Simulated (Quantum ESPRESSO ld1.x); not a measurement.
Species: a nucleus of charge 95.75 with 96 electrons. Configuration: [Rn] 5f7 6d1 7s2.

Method: scalar-relativistic Kohn-Sham, LDA (Slater exchange, Perdew-Wang correlation), spin-polarised, spherical densities, point nucleus; open shells are filled with parallel spins first; computed with ld1.x of Quantum ESPRESSO 7.5.

Energy parts (hartree):
| part | energy |
|---|---|
| total | -31000.416 |
| kinetic | 37182.677 |
| electron-nucleus | -79160.843 |
| Hartree | 11470.680 |
| exchange-correlation | -492.931 |

Orbitals (lengths in bohr, moments of r in powers of bohr; <r^-3> diverges for s and p1/2):
orbital  occ.  eigenvalue (hartree)       <r^4>  <r^-3>
1s up       1              -4705.81   1.573e-07       -
1s down     1              -4705.81   1.573e-07       -
2s up       1              -893.591  0.00002112       -
2s down     1              -893.589  0.00002112       -
2p up       3              -730.868  0.00002012   56420
2p down     3              -730.866  0.00002012   56420
3s up       1              -228.512   0.0007442       -
3s down     1              -228.483   0.0007441       -
3p up       3              -183.821   0.0009180   13900
3p down     3              -183.791   0.0009179   13900
3d up       5              -147.594   0.0007122    1487
3d down     5              -147.569   0.0007121    1487
4s up       1              -59.5633     0.01474       -
4s down     1              -59.5418     0.01474       -
4p up       3              -44.9999     0.02096    3736
4p down     3              -44.9799     0.02094    3736
4d up       5              -31.2397     0.02600   367.0
4d down     5              -31.2177     0.02595   367.0
4f up       7              -16.9476     0.02804   83.46
4f down     7              -16.9170     0.02792   83.48
5s up       1              -13.5230      0.2519       -
5s down     1              -13.4281      0.2496       -
5p up       3              -8.92616      0.4222   928.5
5p down     3              -8.80739      0.4179   936.7
5d up       5              -4.33656      0.8372   75.44
5d down     5              -4.19717      0.8314   76.24
5f up       7              -0.19903       8.790   8.252
5f down     0              -0.06175       15.12   7.907
6s up       1              -2.00448       5.954       -
6s down     1              -1.86907       6.217       -
6p up       3              -0.90673       15.77   147.6
6p down     3              -0.80165       17.41   139.3
6d up       1              -0.03598       426.7   3.845
7s up       1              -0.12942       473.1       -
7s down     1              -0.10333       622.6       -

The highest occupied level is 6d up at -0.979 eV. The configuration is held as typed, so some empty levels lie below it. Spin moment in Bohr magnetons: 8. The density falls to 0.001 e/bohr^3 at r = 5.30 bohr. Summed over all electrons, <r^2> = 103.6 bohr^2, which gives a Langevin (diamagnetic) susceptibility term of -82.1 x 10^-6 cm^3/mol.

Timing: the run behind this needed 1.1 s (wall time) on one thread (processor not recorded).
